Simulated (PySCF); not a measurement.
**Electron correlation in Re- (rhenium, charge -1)**

[Xe] 4f14 5d6 6s2, high-spin 5D determinant. All numbers are calculated (PySCF 2.14, a scalar-relativistic core potential, in aug-cc-pwCVDZ-PP with ECP60MDF). Frozen: 5s2 5p6; 8 electrons correlated.

```json
{"level": "CCSD", "correlation energy (mhartree)": "-176.05"}
{"level": "(T)", "correlation energy (mhartree)": "-9.77"}
{"level": "CCSD(T)", "correlation energy (mhartree)": "-185.82"}
```

Diagnostics: T1 = 0.087, D1 = 0.3354, largest double amplitude 0.073.

Problem. Is a single reference adequate?

Solution. Not fully. Spin-orbit coupling, absent here, splits the open shell strongly. T1 exceeds 0.03, a sign that the reference determinant is poor.
